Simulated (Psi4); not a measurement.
Cl4Ti, singlet, geometry from GFN2-xTB (such geometries of metal compounds can be far from the true shape).

Input for Psi4:
```
memory 2 GB

molecule {
0 1
  Ti   -0.00000000   -0.00000000   -0.00000000
  Cl    1.68598647   -0.53254751   -1.15362652
  Cl    0.61270013    0.47649048    1.96330506
  Cl   -0.94593491    1.67582411   -0.86823504
  Cl   -1.35275169   -1.61976707    0.05855650
}

set basis 6-31g

energy('m06-2x')
print_variables()
```

### Question
What does this run give for the dipole moment, total energy, number of basis functions, nuclear repulsion energy?

### Answer

```yaml
dipole_moment: 0.00 D
total_energy: -2690.196887 Ha
number_of_basis_functions: 81
nuclear_repulsion_energy: 641.1431 Eh
```
